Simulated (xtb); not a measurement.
xtb input (GFN2-xTB):

```bash
xtb mol.xyz --gfn 2 --sp --chrg 0 --uhf 1
```
mol.xyz:
```
8

C      2.20741696    -0.00230426    -0.14640702
C      1.03448408     0.49706124     0.10890881
C     -0.36884861     0.04958589     0.04199746
F     -0.95950779     0.09299133     1.25031653
F     -0.46575460    -1.22526929    -0.40592749
F     -1.09404278     0.81993000    -0.78954367
H      3.11945955     0.56711510    -0.00363679
H      2.31597239    -1.02204080    -0.51696694
```

End of the output:

```
         :::::::::::::::::::::::::::::::::::::::::::::::::::::
         ::                     SUMMARY                     ::
         :::::::::::::::::::::::::::::::::::::::::::::::::::::
         :: total energy             -21.514226234051 Eh    ::
         :: gradient norm              0.023448280646 Eh/a0 ::
         :: HOMO-LUMO gap              3.274597553982 eV    ::
         ::.................................................::
         :: SCC energy               -21.657188567106 Eh    ::
         :: -> isotropic ES            0.043598668690 Eh    ::
         :: -> anisotropic ES          0.000116891403 Eh    ::
         :: -> anisotropic XC         -0.013249070195 Eh    ::
         :: -> dispersion             -0.003569608163 Eh    ::
         :: repulsion energy           0.142962333055 Eh    ::
         :: add. restraining           0.000000000000 Eh    ::
         :: total charge              -0.000000000000 e     ::
         :::::::::::::::::::::::::::::::::::::::::::::::::::::

           -------------------------------------------------
          |                Property Printout                |
           -------------------------------------------------

    * Orbital Energies and Occupations

         #    Occupation            Energy/Eh            Energy/eV
      -------------------------------------------------------------
         1        2.0000           -0.8814281             -23.9849
       ...           ...                  ...                  ...
         6        2.0000           -0.6356954             -17.2982
         7        2.0000           -0.6241016             -16.9827
         8        2.0000           -0.6236724             -16.9710
         9        2.0000           -0.5661122             -15.4047
        10        2.0000           -0.5510554             -14.9950
        11        2.0000           -0.5499157             -14.9640
        12        2.0000           -0.5379476             -14.6383
        13        2.0000           -0.5378703             -14.6362
        14        2.0000           -0.5358350             -14.5808
        15        2.0000           -0.5352597             -14.5652
        16        2.0000           -0.5038841             -13.7114
        17        2.0000           -0.4743512             -12.9078
Note: The following floating-point exceptions are signalling: IEEE_DENORMAL
normal termination of xtb
        18        1.0000           -0.3861398             -10.5074 (HOMO)
        19                         -0.2658006              -7.2328 (LUMO)
        20                          0.0237482               0.6462
        21                          0.0549745               1.4959
        22                          0.0895431               2.4366
        23                          0.1055352               2.8718
        24                          0.1458458               3.9687
        25                          0.2993095               8.1446
        26                          0.6468133              17.6007
      -------------------------------------------------------------
                  HL-Gap            0.1203392 Eh            3.2746 eV
             Fermi-level           -0.3781079 Eh          -10.2888 eV

     #   Z          covCN         q      C6AA      α(0)
     1   6 C        2.831    -0.062    29.529     8.905
     2   6 C        1.966    -0.065    32.838     9.254
     3   6 C        3.330     0.499    17.190     6.579
     4   9 F        0.790    -0.197    11.201     3.953
     5   9 F        0.789    -0.204    11.278     3.967
     6   9 F        0.790    -0.197    11.201     3.953
     7   1 H        0.925     0.109     1.706     2.043
     8   1 H        0.924     0.117     1.641     2.003

 Mol. C6AA /au·bohr⁶  :        767.368071
 Mol. C8AA /au·bohr⁸  :      17376.665281
 Mol. α(0) /au        :         40.656986

Wiberg/Mayer (AO) data.
largest (>0.10) Wiberg bond orders for each atom

 ---------------------------------------------------------------------------
     #   Z sym  total        # sym  WBO       # sym  WBO       # sym  WBO
 ---------------------------------------------------------------------------
     1   6 C    3.985 --     2 C    2.122     7 H    0.932     8 H    0.877
     2   6 C    3.335 --     1 C    2.122     3 C    0.991
     3   6 C    3.841 --     2 C    0.991     4 F    0.949     6 F    0.949
                             5 F    0.925
     4   9 F    1.083 --     3 C    0.949
     5   9 F    1.080 --     3 C    0.925
     6   9 F    1.083 --     3 C    0.949
     7   1 H    0.987 --     1 C    0.932
     8   1 H    0.976 --     1 C    0.877
 ---------------------------------------------------------------------------

Topologies differ in total number of bonds
Writing topology from bond orders to xtbtopo.mol

molecular dipole:
                 x           y           z       tot (Debye)
 q only:        1.361       0.011      -0.086
   full:        1.416      -0.085      -0.124       3.619
molecular quadrupole (traceless):
                xx          xy          yy          xz          yz          zz
 q only:        4.596      -0.259      -1.936      -0.581       0.331      -2.660
  q+dip:        6.636      -0.428      -2.334      -0.898       0.860      -4.302
   full:        5.346      -0.365      -2.099      -0.712       0.515      -3.247

           -------------------------------------------------
          | TOTAL ENERGY              -21.514226234051 Eh   |
          | GRADIENT NORM               0.023448280646 Eh/α |
          | HOMO-LUMO GAP               3.274597553982 eV   |
           -------------------------------------------------

------------------------------------------------------------------------
------------------------------------------------------------------------
 total:
 SCF:
```
